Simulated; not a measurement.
Species: Gd44+. Configuration: [Ar] 3d2. Method: scalar-relativistic Kohn-Sham, PBE, spin-polarised, spherical densities, point nucleus; open shells are filled with parallel spins first (spin-orbit coupling, left out, can overturn this in heavy ions); computed with a radial shooting solver on a logarithmic mesh with Libxc functionals.

Local quantities along the radius. ELF = 1/(1 + alpha^2) is the electron localisation function; alpha = (tau - tau_W)/tau_unif compares the Pauli kinetic energy density with that of the uniform gas (summed over spins). tau is taken from the large components.

r (bohr)     ELF    alpha
0.000784   0.999  0.02375
0.0009966  0.999  0.02392
0.001257   0.999  0.02447
0.001598   0.999  0.02555
0.002015   0.999  0.02724
0.002562   0.999  0.02993
0.003256   0.999  0.03402
0.004107   0.998  0.04002
0.005221   0.998  0.04970
0.006584   0.996  0.06484
0.00837    0.992  0.09157
0.01056    0.981   0.1385
0.01342    0.949   0.2326
0.01706    0.847   0.4248
0.02151    0.623   0.7777
0.02735    0.385    1.263
0.03449    0.340    1.392
0.04384    0.503   0.9936
0.05574    0.722   0.6203
0.07029    0.802   0.4965
0.08936    0.686   0.6763
0.1127     0.308    1.498
0.1433     0.233    1.813
0.1821     0.626   0.7736
0.2297     0.835   0.4446
0.292      0.815   0.4766
0.3682     0.572   0.8650
0.4681     0.115    2.776
0.5903     0.004    15.93
0.7504     0.000    212.3

On this mesh the ELF has minima near r = 0.031, 0.13 bohr, which separate the shells, and maxima near 0.070 (0.80), 0.26 (0.85).

Self-consistent cycle (total energy in hartree, residual of the potential): 1: -9586.362135, 9e+01; 2: -9604.658750, 6e+01; 3: -9618.950141, 5e-01; 4: -9619.002887, 3e-01; 5: -9618.992673, 2e-03; 6: -9618.992721, 6e-05; 7: -9618.992725, 4e-05; 8: -9618.992725, 2e-05; 9: -9618.992725, 1e-05; 10: -9618.992725, 5e-06; 11: -9618.992724, 2e-06; 12: -9618.992724, 8e-09.

The calculation behind this took 0.15 s (wall time) on one thread (processor not recorded).
